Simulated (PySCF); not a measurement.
Species: C₆H₉O (doublet state).
Atom-mapped SMILES: `[CH3:1][C@@H:2]1[CH2:3][CH:4][CH2:5][C:6]1=[O:7]` (hydrogens: H8, H9, H10 on C1; H11 on C2; H12, H13 on C3; H14 on C4; H15, H16 on C5)

Geometry (GFN2-xTB, Å), atoms numbered from 1 in this order:
```xyz
16
C6H9O angstrom
C      1.9794    0.0124   -0.3567
C      0.6008   -0.4603    0.0887
C     -0.4474   -0.5433   -1.0276
C     -1.7138   -0.0940   -0.4058
C     -1.4937    0.5681    0.8939
C     -0.0045    0.4504    1.1477
O      0.5997    0.9761    2.0433
H      2.6199    0.1474    0.5116
H      2.4384   -0.7139   -1.0235
H      1.9014    0.9654   -0.8762
H      0.7029   -1.4402    0.5708
H     -0.5272   -1.5482   -1.4540
H     -0.1598    0.1181   -1.8597
H     -2.6663   -0.1482   -0.8953
H     -2.0386    0.0963    1.7229
H     -1.7987    1.6230    0.9084
```

The hyperfine couplings belong to this conformer and change with its torsions.

Method used: UKS B3LYP, pcH-1 on C H O, non-relativistic, mean-field spin-orbit, GIAO in PySCF 2.14.0. The structure is a single GFN2-xTB conformer in the gas phase; no vibrational or solvent corrections. The geometry wasn't refined by DFT: couplings that depend on bond lengths, twists or pyramidal angles can differ widely from those at the functional's own minimum. The SCF solution wasn't tested for stability.

The isotropic 13C couplings are +90.9, -36.0, -33.7, +4.2, -1.2 MHz. Assign them to C1; C2; C3; C4; C5.

```tsv
site	a_iso (MHz)	ρ(0) (bohr⁻³)	position	distance from C4 (Å)	spin population	largest |T| (MHz)
C1	-1.2	-0.0011	3 bonds from C4	3.69	0.00	0.5
C2	+4.2	+0.0037	2 bonds from C4	2.39	+0.01	2.0
C3	-33.7	-0.0300	1 bond from C4	1.48	-0.09	2.3
C4	+90.9	+0.0809	largest spin population	0.00	+1.02	161.7
C5	-36.0	-0.0320	1 bond from C4	1.48	-0.09	2.5
```

ρ(0) is the spin density at the nucleus and T the dipolar tensor; entries for several nuclei are means. The Mulliken spin populations are largest on C4 (+1.02), C5 (-0.09) and C3 (-0.09). No atom but C4 exceeds +0.15. The angles at C4 add up to 359.7°, so it is planar; its axial dipolar tensor and the negative coupling of its proton fit spin in a p orbital normal to that plane.

Examples of negative spin density at the nucleus (bohr⁻³): C5 (-0.0320), C3 (-0.0300) and H14 (-0.0141).

Class means assume fast exchange of nuclei equivalent by connectivity; if that motion is slow, each nucleus keeps its own coupling.

The PySCF run behind this (16 atoms in its input) took 69 s (wall time) on one thread of Intel Xeon Platinum 8259CL, with a peak memory of 0.97 GiB. The host was shared, so the time is rough.
